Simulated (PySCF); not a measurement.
**Computed properties of C4H9B, SMILES CB(C=C)C**

B(Me)2(vinyl) (C₄H₉B), SMILES C=CB(C)C. Geometry: B3LYP-D3(BJ)/def2-SVP. The values are those of a single conformer. All values are computed for the isolated molecule unless a solvent is named; none is compared with measurement here.

**Structure.** All 36 harmonic modes at B3LYP-D3(BJ)/def2-SVP (PySCF) are real, so it is a minimum. With heavy atoms numbered as in [B:1]([CH3:2])([CH3:6])[CH:10]=[CH2:11], the shortest bond between them is C10–C11 at 1.345 Å and the longest B1–C2 at 1.577 Å.

**Vibrations.** The strongest infrared lines (harmonic, unscaled, degenerate partners summed) lie at 1328 cm⁻¹ (94 km/mol, H 60 %, C 27 %, B 13 %), 1144 cm⁻¹ (82 km/mol, B 51 %, H 37 %, C 12 %), 1199 cm⁻¹ (60 km/mol, B 47 %, H 42 %, C 12 %). The softest mode is at 50 cm⁻¹ and the zero-point energy is 74.5 kcal/mol.

**Electronic structure.** B3LYP/def2-TZVP (PySCF) places the frontier levels at -7.78 and -1.59 eV, a gap of 6.19 eV, and gives a dipole moment of 0.40 D and a mean polarisability of 64.7 bohr³. PBE/def2-TZVP (PySCF) at the same geometry gives -6.94 and -2.37 eV, so its gap is 1.62 eV narrower. An orbital gap is neither the optical nor the fundamental gap.

**Excitations.** TDDFT-PBE0/def2-SVPD (PySCF) has S1 at 5.43 eV (228 nm, f = 0.001, dark); the most intense of the 10 singlets computed lies at 6.16 eV (f = 0.34). T1 (TDA) is at 3.69 eV. TDDFT-PBE/def2-SVPD (PySCF) puts S1 at 4.85 eV. No vertical singlet excitation falls in the visible range (under 3.1 eV).

**NMR.** GIAO shifts at PBE0/pcSseg-1 (PySCF) (non-relativistic, atoms alike by connectivity averaged): ¹³C from 14.5 to 152.9 ppm against TMS; ¹H from 1.2 to 7.2 ppm against TMS; ¹¹B at 63.2 ppm against BF3.
